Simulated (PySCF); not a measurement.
Heteronuclear NMR

Molfile (atoms numbered from 1):
```
C5H14NPSi2
     RDKit          3D

 23 24  0  0  0  0  0  0  0  0999 V2000
   -2.3960    0.2092    1.9907 N   0  0  0  0  0  0  0  0  0  0  0  0
   -1.6479   -0.1266    0.4663 Si  0  0  2  0  0  4  0  0  0  0  0  0
   -3.3686   -0.8994   -0.7735 P   0  0  0  0  0  0  0  0  0  0  0  0
   -0.2728   -1.4863    0.4572 C   0  0  0  0  0  0  0  0  0  0  0  0
    0.7805   -1.0982   -0.5823 C   0  0  0  0  0  0  0  0  0  0  0  0
    1.2510    0.3356   -0.3893 C   0  0  0  0  0  0  0  0  0  0  0  0
    2.4815    0.5517    0.4500 C   0  0  0  0  0  0  0  0  0  0  0  0
    2.5505    0.7342   -1.0307 C   0  0  0  0  0  0  0  0  0  0  0  0
   -0.2039    1.5485   -0.2579 Si  0  0  0  0  0  4  0  0  0  0  0  0
   -3.2170   -0.3065    2.2638 H   0  0  0  0  0  0  0  0  0  0  0  0
   -1.8299    0.4187    2.7961 H   0  0  0  0  0  0  0  0  0  0  0  0
   -3.9150    0.3512   -0.9881 H   0  0  0  0  0  0  0  0  0  0  0  0
   -2.6683   -0.8594   -1.9651 H   0  0  0  0  0  0  0  0  0  0  0  0
    0.1986   -1.5379    1.4407 H   0  0  0  0  0  0  0  0  0  0  0  0
   -0.6582   -2.4825    0.2355 H   0  0  0  0  0  0  0  0  0  0  0  0
    1.6331   -1.7824   -0.5306 H   0  0  0  0  0  0  0  0  0  0  0  0
    0.3457   -1.1975   -1.5834 H   0  0  0  0  0  0  0  0  0  0  0  0
    2.5359    1.4303    1.0757 H   0  0  0  0  0  0  0  0  0  0  0  0
    2.9676   -0.3131    0.8796 H   0  0  0  0  0  0  0  0  0  0  0  0
    3.0810   -0.0066   -1.6128 H   0  0  0  0  0  0  0  0  0  0  0  0
    2.6476    1.7369   -1.4197 H   0  0  0  0  0  0  0  0  0  0  0  0
   -0.4495    2.1668   -1.5705 H   0  0  0  0  0  0  0  0  0  0  0  0
    0.1494    2.6403    0.6583 H   0  0  0  0  0  0  0  0  0  0  0  0
  2  1  1  1
  2  3  1  0
  2  4  1  0
  4  5  1  0
  5  6  1  0
  6  7  1  0
  7  8  1  0
  6  9  1  0
  9  2  1  0
  8  6  1  0
  1 10  1  0
  1 11  1  0
  3 12  1  0
  3 13  1  0
  4 14  1  0
  4 15  1  0
  5 16  1  0
  5 17  1  0
  7 18  1  0
  7 19  1  0
  8 20  1  0
  8 21  1  0
  9 22  1  0
  9 23  1  0
M  END
```

Theory: coordinates at the GFN2-xTB level, GIAO PBE0/pcSseg-1 shieldings, in PySCF (no solvent model, one conformer, non-relativistic Hamiltonian, equivalent nuclei averaged).

(1) What are the ³¹P shifts?

(2) Predict the ²⁹Si NMR data.

(3) Predict the ¹⁵N NMR data.

## Answers

(1) 
```csv
atoms,environment,σ (ppm),δ (ppm)
P3,"phosphorus bonded to Si, 2 H",615.8,-240.0
```

Shieldings were converted by a linear fit to measured shifts: ³¹P (scatter 18.1 ppm rms vs H3PO4, solution or neat liquid). Occasional misses reach two or three times the rms, and more in compound classes unlike the fitted ones.

On a 400 MHz spectrometer ³¹P resonates near 161.9 MHz, so 1 ppm is 161.9 Hz.

(2) 
| atoms | environment | σ (ppm) | δ (ppm) |
| --- | --- | --- | --- |
| Si2 | silicon bonded to C, N, P, Si, in a 5-membered ring | 336.5 | 3.3 |
| Si9 | silicon bonded to C, Si, 2 H, in a 5-membered ring | 407.6 | -55.1 |

Shieldings were converted by a linear fit to measured shifts: ²⁹Si: δ = 279.94 − 0.822σ (rms 8.9 ppm, 72 shifts, 25.8 ppm with the 6 outliers that the fit left out vs TMS, solution or neat liquid). A few per cent of atoms miss by over 2 rms, more outside the fitted compound classes.

On a 500 MHz spectrometer ²⁹Si resonates near 99.3 MHz, so 1 ppm is 99.3 Hz.

(3) 
```tsv
atoms	environment	σ (ppm)	δ (ppm)
N1	nitrogen bonded to Si, 2 H	249.2	-377.7
```

Shieldings were converted by a linear fit to measured shifts: ¹⁵N: δ = -148.07 − 0.921σ (rms 6.3 ppm, 71 shifts vs CH3NO2, solution or neat liquid). Occasional misses reach two or three times the rms, and more in compound classes unlike the fitted ones.

On a 400 MHz spectrometer ¹⁵N resonates near 40.5 MHz, so 1 ppm is 40.5 Hz.

The PBE0/pcSseg-1 NMR shielding run behind this (23 atoms in its input) took 58 s of wall time on one thread of Intel Xeon 6975P-C, with a peak memory of 1.1 GiB. The host was shared with other jobs.
